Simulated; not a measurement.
CaO, singlet, geometry from GFN2-xTB (such geometries of metal compounds can be far from the true shape).

The input:
Input:
```yaml
crystal:
  periodic: [false, false, false]
  atoms:
    - {symbol: Ca, position_ang: [-0.00000000, -0.00000000, -0.52724852]}
    - {symbol: O, position_ang: [0.00000000, 0.00000000, 1.31812130]}
basis:
  gaussian:
    orbitals: def2-TZVP
hamiltonian:
  xc: blyp
```

**Question.** What total energy does BLYP/def2-TZVP give?

**Answer.** -752.8260 Eh

**Question.** What number of basis functions does BLYP/def2-TZVP give?

**Answer.** 67
